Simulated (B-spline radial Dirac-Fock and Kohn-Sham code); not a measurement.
# Binding energies of Am⁵⁰⁺

System: the Am⁵⁰⁺ ion in the configuration [Kr] 4d9; nuclear rms radius 5.9048 fm (A = 243).

Calculated with a radial B-spline solver, using Dirac-Fock energy differences between relaxed states, corrected for Breit and QED terms. Correlation and solid-state effects are left out. Energies are counted from the vacuum level. Not every subshell is listed.

All terms are in eV, carry their sign (relaxation lowers the binding energy) and add up to the binding energy; ⟨r⟩ is the mean radius of the orbital in the initial state.

```tsv
subshell	−ε (Koopmans)	relaxation	Breit	QED	binding energy	⟨r⟩ (bohr)
K (1s)	128361.0	-75.21	-538.60	-287.53	127459.7	0.013
L1 (2s)	26452.7	-32.75	-69.43	-48.61	26301.9	0.054
L2 (2p1/2)	25596.4	-38.66	-113.93	-4.60	25439.2	0.043
L3 (2p3/2)	21097.4	-32.14	-60.10	-6.54	20998.6	0.054
M1 (3s)	8614.1	-9.93	-14.95	-11.63	8577.6	0.139
M2 (3p1/2)	8229.6	-11.16	-24.34	-1.47	8192.6	0.130
M3 (3p3/2)	7153.8	-8.98	-12.42	-1.85	7130.5	0.149
M4 (3d3/2)	6560.9	-11.43	-10.79	0.75	6539.4	0.128
N1 (4s)	3810.0	-1.76	-4.63	-3.64	3800.0	0.286
N2 (4p1/2)	3632.6	-1.92	-7.37	-0.44	3622.9	0.281
N3 (4p3/2)	3293.3	-1.51	-3.65	-0.59	3287.5	0.309
N4,5 (4d)	2979.4	-1.64	-2.42	0.12	2975.5	0.305
```

For the deepest level, K (1s), the Breit terms make up -0.423 % of the binding energy, QED -0.226 % and orbital relaxation -0.059 %.

Spin-orbit splittings: 2p 4440.6 eV, 3p 1062.1 eV, 4p 335.4 eV.

Going to the tabulated ground configuration of the next ion removes an electron from N4,5 (4d), computed at 2975.5 eV. NIST lists 2946 ± 4 eV as the ionisation energy of this species (theoretical), -29.49 eV from the computed value. Where a p, d or f shell is open in either ion the computed value averages over both j values and all terms, while the table refers to the lowest levels; that difference holds spin-orbit splitting (largest in heavy or highly charged ions), term energies where several electrons share open shells, and correlation, and it can reach 10 % or more.
